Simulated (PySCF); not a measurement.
Job file and geometry (Å, from GFN2-xTB) of an NMR shielding run on SMILES C=CCP(C)C(=C)C, C₇H₁₃P, GIAO PBE0/pcSseg-1 NMR shielding, non-relativistic, gas phase (PySCF); density fitting, a coarse starting grid and PySCF grid level 2 are the driver's defaults:

```
$ OMP_NUM_THREADS=1 python probes_run.py task.json out

{"job": {"kind": "nmr", "xc": "PBE0", "basis": "pcSseg-1"}, "charge": 0, "multiplicity": 1}
C      3.309404    -0.889570    -0.138608
C      2.366897     0.010555    -0.356708
C      0.930364    -0.317487    -0.556882
P     -0.042806    -0.083178     1.040028
C      0.166691     1.747059     1.207817
C     -1.719671    -0.191278     0.294956
C     -2.619582     0.780839     0.343835
C     -2.039350    -1.542077    -0.274556
H      3.086672    -1.943268    -0.104534
H      4.338844    -0.613742     0.012931
H      2.620569     1.062274    -0.384309
H      0.822290    -1.366109    -0.840976
H      0.484179     0.319038    -1.326431
H     -0.056350     2.267017     0.276956
H      1.197707     1.940657     1.499941
H     -0.481709     2.109729     2.002915
H     -3.614841     0.640788    -0.050563
H     -2.418196     1.747729     0.769805
H     -1.691233    -2.323373     0.400804
H     -1.538627    -1.681463    -1.232715
H     -3.110171    -1.657199    -0.429476
```

Q: Write the output of this run.

A: 
```
coarse grid: 17288 points
cycle   1  E = -615.2429853328  dE =  7.432e-01  |g| = 4.839e-01  |ddm| = 4.098e+00
cycle   2  E = -615.2395821432  dE =  3.403e-03  |g| = 5.036e-01  |ddm| = 8.617e-01
cycle   3  E = -615.3058809839  dE = -6.630e-02  |g| = 3.683e-02  |ddm| = 4.574e-01
cycle   4  E = -615.3061006184  dE = -2.196e-04  |g| = 2.692e-02  |ddm| = 9.078e-02
cycle   5  E = -615.3062883260  dE = -1.877e-04  |g| = 8.148e-03  |ddm| = 3.512e-02
cycle   6  E = -615.3063041363  dE = -1.581e-05  |g| = 2.283e-03  |ddm| = 9.041e-03
cycle   7  E = -615.3063053241  dE = -1.188e-06  |g| = 3.433e-04  |ddm| = 2.267e-03
final grid: 160224 points
cycle   8  E = -615.3568377012  dE = -5.481e-05  |g| = 1.011e-02  |ddm| = 4.578e-02
cycle   9  E = -615.3568318690  dE =  5.832e-06  |g| = 1.125e-02  |ddm| = 1.789e-02
cycle  10  E = -615.3568644359  dE = -3.257e-05  |g| = 7.141e-04  |ddm| = 9.841e-03
cycle  11  E = -615.3568645460  dE = -1.101e-07  |g| = 3.191e-04  |ddm| = 1.102e-03
cycle  12  E = -615.3568645692  dE = -2.321e-08  |g| = 1.139e-04  |ddm| = 3.175e-04
cycle  13  E = -615.3568645725  dE = -3.337e-09  |g| = 2.081e-05  |ddm| = 1.376e-04
cycle  14  E = -615.3568645726  dE = -1.032e-10  |g| = 5.344e-06  |ddm| = 2.333e-05
converged SCF energy = -615.3568645726

GIAO shielding tensors (ppm)
atom      isotropic    diamagn.    paramagn.     s11        s22        s33       span
  0 C       62.840     252.666    -189.826    -50.100     81.318    157.303    207.403
  1 C       44.543     256.390    -211.847    -81.671     52.657    162.642    244.314
  2 C      145.604     254.613    -109.009    127.921    151.173    157.717     29.796
  3 P      350.993     969.490    -618.497    293.369    358.305    401.304    107.935
  4 C      174.853     256.873     -82.020    163.979    172.619    187.962     23.983
  5 C       25.899     267.497    -241.598    -93.548      9.042    162.203    255.751
  6 C       66.382     253.035    -186.653    -36.059     80.691    154.513    190.571
  7 C      161.304     247.745     -86.441    145.234    152.314    186.362     41.128
  8 H       26.203      31.477      -5.275     22.594     25.218     30.796      8.202
  9 H       26.317      27.895      -1.578     23.251     25.298     30.402      7.151
 10 H       25.584      31.998      -6.415     22.806     24.069     29.876      7.069
 11 H       28.944      35.008      -6.064     24.112     29.724     32.996      8.884
 12 H       29.710      34.473      -4.763     26.073     29.823     33.236      7.163
 13 H       30.742      34.488      -3.745     27.552     28.172     36.502      8.950
 14 H       30.306      32.378      -2.072     25.248     28.843     36.825     11.577
 15 H       30.440      32.277      -1.837     26.104     27.557     37.660     11.555
 16 H       26.080      31.060      -4.980     23.377     24.677     30.186      6.808
 17 H       26.549      33.570      -7.021     23.195     24.740     31.712      8.517
 18 H       29.732      30.092      -0.360     25.274     29.122     34.800      9.527
 19 H       29.622      31.326      -1.704     25.091     29.822     33.952      8.862
 20 H       29.670      29.687      -0.017     25.411     28.041     35.557     10.146
```

Size and cost of the density-fitted run: 208 basis functions, 29 s wall time on 1 thread of an Arm Neoverse V2, shared host; peak memory 0.92 GiB.
